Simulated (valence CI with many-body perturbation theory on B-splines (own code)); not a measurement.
Basis-set convergence for Pa9+

Calculated by configuration interaction combined with many-body perturbation theory (CI+MBPT): four valence electrons over a frozen Dirac-Fock core [Xe] 4f14 5d10, radial functions for each j: 7 s, 7 p, 7 d, 7 f, 4 g, 2 h, with the one-electron correlation potential Σ1 (screened to all orders), the two-electron term Σ2, the three-electron term Σ3, Breit, model QED; selected single and double excitations, second order for the rest, scaled by the run's own slope (own B-spline code, finite nucleus).

No measured levels were compared; by estimate levels hold to about 250 cm⁻¹ or 0.2 % of their energy and the worst to 1 %, as in measured heavy ions of charge 2 to 7; those with d or f electrons hold less well.

The reference run has the lowest level (6s^2 6p1/2^2) J=0 and an ionisation energy of 138.367 eV. Its largest variational space holds 20000 state functions.

Levels are named by their leading jj configuration (3d3/2^4 stands for four electrons in 3d with j = 3/2), which in mixed levels can hold well under half, so a name can repeat and another be missing.

Changed runs:
A. basis 5 s, 5 p, 5 d, 5 f, 2 g
B. basis 4 s, 4 p, 4 d, 4 f

Excitation energies of the reference run in cm⁻¹, and shifts in cm⁻¹:

| Level | Reference | A | B |
| --- | --- | --- | --- |
| (6s^2 6p1/2 6p3/2) J=1 | 86102 | -75 | -267 |
| (6s^2 6p1/2 6p3/2) J=2 | 92991 | -22 | -121 |
| (5f5/2 6s^2 6p1/2) J=3 | 160770 | +415 | +1765 |
| (5f5/2 6s^2 6p1/2) J=2 | 168827 | +459 | +1597 |
| (5f7/2 6s^2 6p1/2) J=3 | 171914 | +426 | +1675 |
| (5f7/2 6s^2 6p1/2) J=4 | 174526 | +566 | +2105 |
| (6s^2 6p3/2^2) J=2 | 187576 | +38 | +190 |
| (6s^2 6p3/2^2) J=0 | 204036 | +22 | +227 |
| (6s 6p1/2^2 6p3/2) J=2 | 243002 | -116 | -445 |
| (5f5/2 6s^2 6p3/2) J=3 | 253711 | +352 | +1623 |
| (5f5/2 6s^2 6p3/2) J=4 | 259012 | +396 | +1770 |
| (5f5/2 6s^2 6p3/2) J=2 | 261269 | +461 | +1908 |
| Ionisation energy (eV) | 138.367 | -0.032 | -0.096 |

Time and hardware: 3 timed runs behind this needed 70 s to 2 min of wall time each, on one thread of Arm Neoverse V2. The hosts were shared with other jobs.
